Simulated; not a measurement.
Basis sets compared for Ti(C5H4CF3)Cl3 (C₆H₄Cl₃F₃Ti). Charge 0, multiplicity 1. Geometry PBE-D4/def2-SVP. The program on 2 threads of AMD EPYC 7R13 on a shared host and a share (18 GiB) of an NVIDIA H100 80GB HBM3; times are rough, and most runs start from earlier orbitals.

Cartesian coordinates in Å:
```
Ti 0.708 1.170 -0.676
C -0.437 -0.765 0.068
C -0.937 -1.814 -0.885
F -0.007 -2.124 -1.815
F -1.230 -2.957 -0.215
F -2.058 -1.414 -1.517
C 0.841 -0.766 0.702
C 0.898 0.373 1.549
C -0.352 1.063 1.456
C -1.181 0.357 0.547
H 1.645 -1.489 0.523
H 1.769 0.699 2.131
H -0.604 2.004 1.958
H -2.187 0.639 0.217
Cl -0.706 1.479 -2.343
Cl 2.516 0.335 -1.632
Cl 1.322 3.208 -0.069
```

Single mean-field runs in def2-TZVP are fitted with def2-universal-jkfit.

Binding counts from free atoms (Ti triplet, C triplet, F doublet, H doublet, Cl doublet) in the same basis, without a counterpoise term.

```
           level  functions  energy (Eh)  HOMO (eV)  LUMO (eV)  binding per atom (eV)  wall time
       HF/STO-3G         94   -2724.8007      -9.24       4.53                   4.15      1.9 s
 PBE-D4/def2-SVP        231   -2758.6388      -6.88      -3.96                   5.02      8.1 s
PBE0-D4/def2-SVP        231   -2758.7668      -8.13      -3.26                   4.81       14 s
```

Problem. Estimate the rows for HF/def2-TZVP, PBE-D4/def2-TZVP, PBE0-D4/def2-TZVP (with forces).

Solution. 
| level | functions | energy (Eh) | HOMO (eV) | LUMO (eV) | binding per atom (eV) | wall time |
| --- | --- | --- | --- | --- | --- | --- |
| HF/def2-TZVP | 459 | -2755.2096 | -10.54 | 0.77 | 3.19 | 1.8 s |
| PBE-D4/def2-TZVP | 459 | -2759.8337 | -7.01 | -4.06 | – | 2.5 s |
| PBE0-D4/def2-TZVP (with forces) | 459 | -2759.9559 | -8.16 | -3.23 | 4.73 | 3.1 s |
